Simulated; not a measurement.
Coupled-cluster diagnostics for the cluster Si6O⁺.

Geometry of the doublet (r2SCAN-D4/def2-SVP):

```xyz
7

O     1.128   -1.231   -1.306
Si   -0.836    0.613    1.996
Si   -0.693    1.088   -0.331
Si   -0.019   -0.460   -2.240
Si    1.227    0.706    1.056
Si   -2.762    0.777    0.675
Si    1.956   -1.493    0.150
```

Correlated methods freeze 31 core orbitals. Another isomer (doublet) lies 0.45 eV lower at PBE0-D4/def2-TZVP; other spin states weren't run for this one.

(1) Estimate the CCSD(T) correlation energy, the shares of MP2 and (T), T1 and the reference's ⟨S²⟩ for: charge 1, doublet, own geometry in def2-SVP; and the rough time on 4 threads of Arm Neoverse V2 on a shared host.

Results:

(1) 
```json
{"state": "charge 1, doublet, own geometry", "basis": "def2-SVP", "correlation (eV)": "-20.694", "MP2 share (%)": "86.1", "(T) share (%)": "6.1", "T1": "0.056", "⟨S²⟩ (pure)": "1.36 (0.75)", "wall time": "21 s", "remarks": "large T1 (0.056), spin-contaminated (⟨S²⟩ 1.36)"}
```
Customary marks for T1 are 0.02 (closed shells), 0.045 (open shells) and about 0.05 (3d metals). T1 exceeds 0.02 in 1 of 1 rows and 0.045 in 1; the higher it lies, the less the single-reference result can be trusted.
